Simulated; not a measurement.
Nudged elastic band run: CH5SSb

Input:

```yaml
crystal:
  periodic: [false, false, false]
  atoms:
    - { symbol: C, position_ang: [-0.736356, 0.821324, -0.393489] }
    - { symbol: Sb, position_ang: [1.371349, 0.197714, -0.443549] }
    - { symbol: S, position_ang: [1.407363, -0.936008, 1.765303] }
    - { symbol: H, position_ang: [-0.842601, 1.631646, 0.35242] }
    - { symbol: H, position_ang: [-1.390257, -0.026663, -0.117279] }
    - { symbol: H, position_ang: [-1.024499, 1.201664, -1.393989] }
    - { symbol: H, position_ang: [0.99815, -1.235645, -1.363758] }
    - { symbol: H, position_ang: [0.30905, -1.711232, 1.538541] }
basis:
  gaussian: { orbitals: def2-SVP }
hamiltonian:
  xc: pbe
neb:
  order_check: false
  images: 9
  f_tol: 0.05
  max_iterations: 60
  final_atoms:
    - { symbol: C, position_ang: [-0.79994997, 0.85742843, -0.47869375] }
    - { symbol: Sb, position_ang: [1.21814077, 0.00739639, -0.28170004] }
    - { symbol: S, position_ang: [0.66248477, -1.69685357, 1.43669902] }
    - { symbol: H, position_ang: [-0.98455125, 1.53660057, 0.37494196] }
    - { symbol: H, position_ang: [-1.55576831, 0.05072354, -0.48069659] }
    - { symbol: H, position_ang: [-0.85725024, 1.43222972, -1.42479153] }
    - { symbol: H, position_ang: [0.93641261, -1.12159809, -1.57275446] }
    - { symbol: H, position_ang: [1.47268062, -1.12312698, 2.37119539] }
  initial_path:
    images:
      - { positions_ang: [[-0.736356, 0.821324, -0.393489], [1.371349, 0.197714, -0.443549], [1.407363, -0.936008, 1.765303], [-0.842601, 1.631646, 0.35242], [-1.390257, -0.026663, -0.117279], [-1.024499, 1.201664, -1.393989], [0.99815, -1.235645, -1.363758], [0.30905, -1.711232, 1.538541]] }
      - { positions_ang: [[-0.73698498, 0.8341927, -0.40339183], [1.33889669, 0.17846045, -0.42002834], [1.26339153, -0.93730688, 1.77587883], [-0.83717749, 1.65585159, 0.33997575], [-1.41771813, 0.00641091, -0.1487611], [-1.00715163, 1.23300973, -1.41139671], [0.95040886, -1.25631541, -1.33238486], [0.53853415, -1.77150308, 1.54430826]] }
      - { positions_ang: [[-0.73761396, 0.8470614, -0.41329466], [1.30644438, 0.1592069, -0.39650769], [1.11942006, -0.93860577, 1.78645467], [-0.83175398, 1.68005717, 0.32753149], [-1.44517926, 0.03948483, -0.1802432], [-0.98980426, 1.26435546, -1.42880442], [0.90266772, -1.27698583, -1.30101172], [0.7680183, -1.83177416, 1.55007553]] }
      - { positions_ang: [[-0.73824294, 0.8599301, -0.42319749], [1.27399206, 0.13995335, -0.37298703], [0.97544859, -0.93990465, 1.7970305], [-0.82633047, 1.70426276, 0.31508724], [-1.4726404, 0.07255874, -0.2117253], [-0.97245689, 1.29570118, -1.44621213], [0.85492659, -1.29765624, -1.26963858], [0.99750246, -1.89204524, 1.55584279]] }
      - { positions_ang: [[-0.73887192, 0.8727988, -0.43310032], [1.24153975, 0.1206998, -0.34946637], [0.83147712, -0.94120354, 1.80760633], [-0.82090696, 1.72846835, 0.30264298], [-1.50010153, 0.10563266, -0.2432074], [-0.95510952, 1.32704691, -1.46361984], [0.80718545, -1.31832665, -1.23826544], [1.22698661, -1.95231633, 1.56161006]] }
      - { positions_ang: [[-0.7395009, 0.88566751, -0.44300315], [1.20908744, 0.10144625, -0.32594571], [0.68750565, -0.94250242, 1.81818216], [-0.81548345, 1.75267394, 0.29019873], [-1.52756266, 0.13870657, -0.2746895], [-0.93776215, 1.35839264, -1.48102755], [0.75944431, -1.33899707, -1.2068923], [1.45647076, -2.01258741, 1.56737732]] }
      - { positions_ang: [[-0.75159072, 0.88001969, -0.45014127], [1.21089811, 0.08263627, -0.31709658], [0.68250147, -1.09337265, 1.74188553], [-0.84929701, 1.70945926, 0.30714738], [-1.53320379, 0.12110996, -0.31589092], [-0.92165977, 1.37316006, -1.46978035], [0.79483797, -1.29551727, -1.28006473], [1.45971273, -1.83469532, 1.72814094]] }
      - { positions_ang: [[-0.76368053, 0.87437187, -0.45727939], [1.21270877, 0.0638263, -0.30824745], [0.6774973, -1.24424288, 1.66558891], [-0.88311057, 1.66624459, 0.32409602], [-1.53884492, 0.10351336, -0.35709233], [-0.90555739, 1.38792747, -1.45853315], [0.83023163, -1.25203748, -1.35323716], [1.4629547, -1.65680324, 1.88890455]] }
      - { positions_ang: [[-0.77577034, 0.86872406, -0.46441751], [1.21451944, 0.04501633, -0.29939831], [0.67249312, -1.39511311, 1.58929228], [-0.91692413, 1.62302991, 0.34104467], [-1.54448605, 0.08591675, -0.39829375], [-0.88945501, 1.40269489, -1.44728594], [0.86562529, -1.20855768, -1.42640959], [1.46619667, -1.47891115, 2.04966816]] }
      - { positions_ang: [[-0.78786015, 0.86307624, -0.47155563], [1.2163301, 0.02620636, -0.29054918], [0.66748895, -1.54598334, 1.51299565], [-0.95073769, 1.57981524, 0.35799332], [-1.55012718, 0.06832015, -0.43949517], [-0.87335262, 1.4174623, -1.43603874], [0.90101895, -1.16507789, -1.49958202], [1.46943865, -1.30101907, 2.21043178]] }
      - { positions_ang: [[-0.79994997, 0.85742843, -0.47869375], [1.21814077, 0.00739639, -0.28170004], [0.66248477, -1.69685357, 1.43669902], [-0.98455125, 1.53660057, 0.37494196], [-1.55576831, 0.05072354, -0.48069659], [-0.85725024, 1.43222972, -1.42479153], [0.93641261, -1.12159809, -1.57275446], [1.47268062, -1.12312698, 2.37119539]] }
```

Launched with:

```bash
$ dft run input.yaml --threads 1 --pin off --max-ram 2048MiB --backend cpu --events-out ev --progress --plain --runs-dir out
```

Output, in part (warnings, iteration lines, the closing report on the highest movable image, with atoms numbered from 0):

```
NEB end point (image 0): max|allowed force component| = 6.021e-3 eV/Å (the criterion of neb.relax_end_points is 1.000e-2)
NEB end point (image 10): max|allowed force component| = 1.395e-2 eV/Å (the criterion of neb.relax_end_points is 1.000e-2)
NEB iter   1: max|band force component| = 3.531e1 eV/Å  barrier→ = 6.1415 eV  barrier← = 6.1768 eV  Δτ_max = 0.1996 Å  (289 SCF iters)
NEB iter   2: max|band force component| = 8.565e0 eV/Å  barrier→ = 0.8742 eV  barrier← = 0.9095 eV  Δτ_max = 0.2000 Å  (286 SCF iters)
NEB iter   3: max|band force component| = 4.594e0 eV/Å  barrier→ = 0.3485 eV  barrier← = 0.3837 eV  Δτ_max = 0.1989 Å  (265 SCF iters)
NEB iter   4: max|band force component| = 5.726e-1 eV/Å  barrier→ = 0.1050 eV  barrier← = 0.1403 eV  Δτ_max = 0.1969 Å  (248 SCF iters)
NEB iter   5: max|band force component| = 4.817e-1 eV/Å  barrier→ = 0.0792 eV  barrier← = 0.1145 eV  CI = image 4  Δτ_max = 0.0625 Å  (247 SCF iters)
NEB iter   6: max|band force component| = 2.395e-1 eV/Å  barrier→ = 0.0732 eV  barrier← = 0.1085 eV  CI = image 4  Δτ_max = 0.0409 Å  (244 SCF iters)
NEB iter   7: max|band force component| = 9.034e-2 eV/Å  barrier→ = 0.0717 eV  barrier← = 0.1070 eV  CI = image 4  Δτ_max = 0.0313 Å  (249 SCF iters)
NEB iter   8: max|band force component| = 4.670e-2 eV/Å  barrier→ = 0.0716 eV  barrier← = 0.1069 eV  CI = image 4  Δτ_max = 0.0000 Å  (493 SCF iters)
Total energy: -18480.98846807 eV, -679.1637993377 hartree
Atom 0 at    -0.789790     0.945701    -0.470009 Å, force     0.003130    -0.007583     0.019025 eV/Å
Atom 1 at     1.251506     0.146747    -0.298935 Å, force     0.003869     0.006403     0.006991 eV/Å
Atom 2 at     0.858318    -0.949467     1.921303 Å, force    -0.001181     0.006912    -0.002498 eV/Å
Atom 3 at    -0.886266     1.827230     0.192405 Å, force     0.009060     0.002748    -0.013285 eV/Å
Atom 4 at    -1.514872     0.169483    -0.165071 Å, force    -0.004144    -0.004143    -0.009880 eV/Å
Atom 5 at    -0.969400     1.254748    -1.518811 Å, force    -0.005975    -0.001116     0.003257 eV/Å
Atom 6 at     0.846777    -1.287264    -1.205802 Å, force    -0.003765     0.001524     0.001819 eV/Å
Atom 7 at     1.295925    -2.164379     1.489122 Å, force    -0.000992    -0.004746    -0.005429 eV/Å
Dipole moment:    -0.008257     0.064052    -0.356068 e Å
```

It converged. A vibrational analysis at the climbing image gives one clearly imaginary mode, 168i cm⁻¹: a first-order saddle point.

Final band (atoms are numbered from 1 in the order of the input):

```json
{"image": "0", "path coordinate (Å)": "0.00", "energy (eV)": "0.000", "dihedral C1–Sb2–S3–H8 (°)": "51"}
{"image": "1", "path coordinate (Å)": "0.36", "energy (eV)": "0.008", "dihedral C1–Sb2–S3–H8 (°)": "66"}
{"image": "2", "path coordinate (Å)": "0.72", "energy (eV)": "0.031", "dihedral C1–Sb2–S3–H8 (°)": "84"}
{"image": "3", "path coordinate (Å)": "1.08", "energy (eV)": "0.058", "dihedral C1–Sb2–S3–H8 (°)": "105"}
{"image": "4", "path coordinate (Å)": "1.44", "energy (eV)": "0.072", "dihedral C1–Sb2–S3–H8 (°)": "127"}
{"image": "5", "path coordinate (Å)": "1.77", "energy (eV)": "0.062", "dihedral C1–Sb2–S3–H8 (°)": "146"}
{"image": "6", "path coordinate (Å)": "2.11", "energy (eV)": "0.037", "dihedral C1–Sb2–S3–H8 (°)": "165"}
{"image": "7", "path coordinate (Å)": "2.44", "energy (eV)": "0.008", "dihedral C1–Sb2–S3–H8 (°)": "-175"}
{"image": "8", "path coordinate (Å)": "2.78", "energy (eV)": "-0.014", "dihedral C1–Sb2–S3–H8 (°)": "-156"}
{"image": "9", "path coordinate (Å)": "3.12", "energy (eV)": "-0.028", "dihedral C1–Sb2–S3–H8 (°)": "-136"}
{"image": "10", "path coordinate (Å)": "3.45", "energy (eV)": "-0.035", "dihedral C1–Sb2–S3–H8 (°)": "-116"}
```

Time of the run: 2.8 min on 1 thread of Intel(R) Xeon(R) Processor @ 2.70GHz, on a shared host, peak memory 0.13 GiB.
